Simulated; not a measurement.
Input (r2SCAN/def2-TZVPD):

Input:
```yaml
crystal:
  periodic: [false, false, false]
  atoms:
    - {symbol: Si, position_ang: [-0.50392268, -0.24438052, -0.41745619]}
    - {symbol: O, position_ang: [0.79281071, 0.27433534, 0.64173807]}
    - {symbol: H, position_ang: [0.71243174, 1.22664445, 0.71048216]}
basis:
  gaussian:
    orbitals: def2-TZVPD
hamiltonian:
  xc: {name: r2SCAN}
total_charge: -1
output: {forces: true}
```

Output:

```
Functional definition: r2SCAN
integrals: 0.02 GiB planned
510 factors; their error is unknown
mean field: 0.20 GiB planned
mean field evaluation 1: about -9936.1302 eV, gradient 3.1e1 eV
mean field evaluation 2: about -9920.0191 eV, gradient 8.1e1 eV
mean field evaluation 4: about -9938.6674 eV, gradient 5.9e0 eV
mean field evaluation 8: about -9938.7882 eV, gradient 6.6e-2 eV
mean field evaluation 16: about -9938.7794 eV, gradient 4.5e-4 eV
mean field evaluation 32: about -9938.1099 eV, gradient 1.4e-1 eV
mean field -9938.77939421 eV, -365.2434059905 hartree, gradient 2.5e-5 eV, S^2 0.000000; 5 other end points of the search recorded, 0 dependent functions left out
the calculation of the forces begins
reference -9938.77940304 eV, -365.2434063151 hartree; 12, 12 occupied and 80, 80 virtual orbitals, 510 factors
Total energy: -9938.77940304 eV, -365.2434063151 hartree
Atom 0 at    -0.503923    -0.244381    -0.417456 Å, force     0.280496     0.131047     0.231687 eV/Å
Atom 1 at     0.792811     0.274335     0.641738 Å, force    -0.255305    -0.125524    -0.211731 eV/Å
Atom 2 at     0.712432     1.226644     0.710482 Å, force    -0.025192    -0.005523    -0.019955 eV/Å
Dipole moment:     0.440358     0.328416     0.380479 e Å
```
